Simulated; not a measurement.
Consider the ligand exchange at the Si–C bond: `B/N=C(/O)[SiH3]` + `[OH][In]([OH])[SH]` → `[OH][In]([SH])[O][SiH3]` + `BN=CO`.

Isolated molecules relaxed with PBE0-D4/def2-TZVP; ΔE leaves out vibrations. CCSD(T)/CBS adds triple-zeta CCSD(T) − MP2 to the extrapolated MP2 energy (def2 sets, frozen cores). DFT in def2-TZVPP. B3LYP here is the variant with VWN-RPA as its local correlation; programs differ in this. def2 core potentials past Kr. For In outer-core shells are correlated without core-valence functions, which leaves a few kJ/mol of doubt a bond. One conformer a species, not always the lowest.

```tsv
level	ΔE (kcal/mol)	difference from CCSD(T)/CBS
LDA (SPW92)	-23.4	3.9
PBE-D4	-22.9	4.4
BLYP-D4	-24.4	2.9
r2SCAN-D4	-26.3	1.0
B97M-V	-28.4	-1.1
PBE0-D4	-25.3	2.0
B3LYP-D4	-26.5	0.8
r2SCANh-D4	-26.9	0.4
r2SCAN0-D4	-27.7	-0.4
BHLYP-D4	-29.7	-2.4
CAM-B3LYP-D4	-27.7	-0.4
ωB97X-V	-26.9	0.4
ωB97M-V	-26.8	0.5
B2PLYP	-27.3	0.0
PBE-QIDH	-27.5	-0.2
PBE	-22.9	4.4
revPBE	-22.5	4.8
BLYP	-24.6	2.7
r2SCAN	-26.3	1.0
PBE0	-25.2	2.1
B3LYP	-26.5	0.8
r2SCANh	-26.9	0.4
r2SCAN0	-27.7	-0.4
BHLYP	-29.4	-2.1
CAM-B3LYP	-27.6	-0.3
LC-ωPBE	-26.4	0.9
HF/def2-SVP	-31.7	-4.4
MP2/def2-SVP	-28.1	-0.8
CCSD/def2-SVP	-28.1	-0.8
HF/def2-TZVPP	-32.7	-5.4
MP2/def2-TZVPP	-27.9	-0.6
SCS-MP2/def2-TZVPP	-28.6	-1.3
CCSD/def2-TZVPP	-28.3	-1.0
CCSD(T)/def2-TZVPP	-27.4	-0.1
HF/def2-QZVPP	-33.1	-5.8
MP2/def2-QZVPP	-27.9	-0.6
SCS-MP2/def2-QZVPP	-28.6	-1.3
HF/CBS(def2)	-33.2	-5.9
MP2/CBS(def2)	-27.7	-0.4
CCSD/CBS(def2)	-28.1	-0.8
CCSD(T)/CBS	-27.3	0
```

Largest T1 diagnostic among the species: 0.016.

From PBE to PBE0 (25 % exact exchange), in def2-TZVPP and without D4, ΔE moves by −2.4 kcal/mol. Leaving LDA and LC-ωPBE aside and taking each functional with its dispersion term where it has one, the values, not all of them listed here, spread over 7.5 kcal/mol, from BHLYP-D4 to revPBE-D4.

CCSD(T)/CBS has its own doubt, a few kJ/mol and more with outer-core shells, so smaller differences from it don't rank the levels.

Wall-clock times of runs on species here (7 to 11 atoms): revPBE-D4/def2-TZVPP single point (4 runs), 1.1 to 2.5 s each; PBE0-D4/def2-TZVPP single point (4 runs), 1.8 to 3.5 s each; CCSD(T)/def2-SVP single point (4 runs), 2.6 to 6.5 s each; r2SCAN0-D4/def2-TZVPP single point (4 runs), 3.1 to 6.5 s each; wB97M-V/def2-TZVPP single point (4 runs), 7 to 14 s each; PBE0-D4/def2-TZVP vibrational analysis (4 runs), 67 s to 2.3 min each. They ran on 2 to 4 threads of various Arm Neoverse and Intel Xeon processors. The hosts were shared with other jobs. The program was a development build.
